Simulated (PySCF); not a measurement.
Cl₂Pb, charge +1, doublet, at a GFN2-xTB geometry (such geometries of metal compounds can be far from the true shape) (a state made from the parent by changing its charge; the spin is typed, not shown lowest) (core potentials on Pb).

Input for PySCF:
```python
from pyscf import gto, scf, dft

mol = gto.M(
    atom='''
Pb    0.010156   -0.015659    0.634723
Cl    0.889491    1.051078   -1.520427
Cl   -0.938478   -0.975544   -1.541178
''',
    basis='def2-svpd',
    ecp={'Pb': 'def2-svpd'},
    charge=1,
    spin=1,
    verbose=4,
)

mf = dft.UKS(mol)
mf.xc = 'bhandhlyp'
mf = mf.density_fit(auxbasis='def2-universal-jkfit')
mf.kernel()
```

What total energy does DF-BHANDHLYP/def2-SVPD (PySCF) give?

-1112.6283 Eh

Predict the HOMO energy from DF-BHANDHLYP/def2-SVPD.

-15.38 eV

Estimate the number of basis functions that DF-BHANDHLYP/def2-SVPD returns for this input.

86

These values belong to the state on which the SCF converged, which isn't shown to be the lowest.
